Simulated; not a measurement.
Someone meant to run SVWN5/3-21G on C₃H₇O (SMILES C[C-](C)O), charge -1, singlet, geometry from GFN2-xTB (a gas-phase anion, which may not be bound at this level).

Here is a job for the program.
Input:
```yaml
crystal:
  periodic: [false, false, false]
  atoms:
    - {symbol: O, position_ang: [0.07243737, 1.40320982, -0.19733602]}
    - {symbol: C, position_ang: [-0.00374291, 0.03902709, 0.51456769]}
    - {symbol: H, position_ang: [0.67877388, 1.90342080, 0.35574421]}
    - {symbol: C, position_ang: [-1.29548155, -0.57666788, -0.04347091]}
    - {symbol: C, position_ang: [1.16825520, -0.77939168, -0.07495182]}
    - {symbol: H, position_ang: [-1.32161314, -0.69032542, -1.14781489]}
    - {symbol: H, position_ang: [1.16459043, -0.81447359, -0.40638874]}
    - {symbol: H, position_ang: [-2.15685030, 0.03773779, 0.23654104]}
    - {symbol: H, position_ang: [2.12944108, -0.31822607, 0.18678398]}
    - {symbol: H, position_ang: [-1.44057069, -1.57307732, 0.39121968]}
    - {symbol: H, position_ang: [1.16109647, -1.78668206, 0.35908608]}
basis:
  gaussian:
    orbitals: 3-21G.json
hamiltonian:
  xc: {name: SVWN5}
total_charge: -1
```
The basis file holds 3-21G in the JSON format of the Basis Set Exchange.

What the program printed (banner, timings and long lists left out):

```
Functional definition: SVWN5
611 factors; integrals over basis functions are off by at most 1.0e-3 eV
mean field evaluation 1: about -5104.1736 eV, gradient 7.8e1 eV
mean field evaluation 2: about -5087.0493 eV, gradient 1.1e2 eV
mean field evaluation 4: about -5118.0757 eV, gradient 1.3e1 eV
mean field evaluation 8: about -5118.2981 eV, gradient 5.3e-1 eV
mean field evaluation 16: about -5118.2988 eV, gradient 2.2e-5 eV
mean field -5118.29876829 eV, -188.0940104272 hartree, gradient 2.2e-5 eV, S^2 0.000000; 0 other end points of the search recorded, 0 dependent functions left out
reference -5118.29878637 eV, -188.0940110915 hartree; 17, 17 occupied and 33, 33 virtual orbitals, 611 factors
Total energy: -5118.29878637 eV, -188.0940110915 hartree
```

**Question.** Diagnose this run.

**Answer.** Two atoms were placed far too close. The run ends without an error, but with the wrong result: -188.09401 Eh against -190.91426 Eh for the correct input (2.82 Eh). Mend: move them back to a bonding distance.
```diff
-    - {symbol: H, position_ang: [1.16459043, -0.81447359, -0.40638874]}
+    - {symbol: H, position_ang: [1.15603930, -0.89633139, -1.17974156]}
```
